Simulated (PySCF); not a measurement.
PySCF job for B(H)(Cl)2(OH2) (BCl2H3O), SMILES ClBCl.O (of its parts, which are bonded in the computed structure), neutral, multiplicity 1, IEF-PCM-B3LYP/def2-SVP. The structure is a stationary point at PBE-D3(BJ)/def2-SVP.

```python
import numpy as np
from pyscf import gto, scf, dft
from pyscf.solvent import pcm

mol = gto.M(
    atom='''
    B     0.60901505   -0.16469861    0.00000000
    H     1.81057242   -0.30415724   -0.00000000
    Cl   -0.09441314    0.53310789   -1.54964555
    Cl   -0.09441314    0.53310788    1.54964555
    O    -0.04569803   -1.70688478   -0.00000001
    H    -0.64000842   -1.67146974   -0.78857662
    H    -0.64000843   -1.67146975    0.78857660
    ''',
    basis='def2-SVP',
    charge=0,
    spin=0,
    max_memory=1600,
    verbose=3,
)
mf = dft.RKS(mol, xc='b3lyp').density_fit(auxbasis='def2-universal-jkfit')
mf.grids.level = 3
mf.conv_tol = 1e-9
mf.max_cycle = 100
mf.kernel()
res = {}
for name, eps in {'water': 78.355, 'acetone': 20.493, 'dichloromethane': 8.93}.items():
    s = mf.PCM()
    s.with_solvent.method, s.with_solvent.eps, s.with_solvent.lebedev_order = 'IEF-PCM', eps, 29
    s.kernel(mf.make_rdm1())
    res[name] = (s.e_tot, eps, s.dip_moment(), s.mo_energy, s.converged)
    print(f'{name}: electrostatic solvation free energy {(s.e_tot - mf.e_tot) * 627.509474:.3f} kcal/mol')
```

Output:

```
converged SCF energy = -1022.02775868696

WARN: PCM is an experimental feature. It is still in testing.
Features and APIs may be changed in the future.

converged SCF energy = -1022.04417784035
Dipole moment(X, Y, Z, Debye): -2.52532, -4.32606,  0.00000
water: electrostatic solvation free energy -10.303 kcal/mol

WARN: PCM is an experimental feature. It is still in testing.
Features and APIs may be changed in the future.

converged SCF energy = -1022.04318426244
Dipole moment(X, Y, Z, Debye): -2.48918, -4.27556,  0.00000
acetone: electrostatic solvation free energy -9.680 kcal/mol

WARN: PCM is an experimental feature. It is still in testing.
Features and APIs may be changed in the future.

converged SCF energy = -1022.04156185773
Dipole moment(X, Y, Z, Debye): -2.43164, -4.19277,  0.00000
dichloromethane: electrostatic solvation free energy -8.662 kcal/mol
```

Self-consistency was reached.
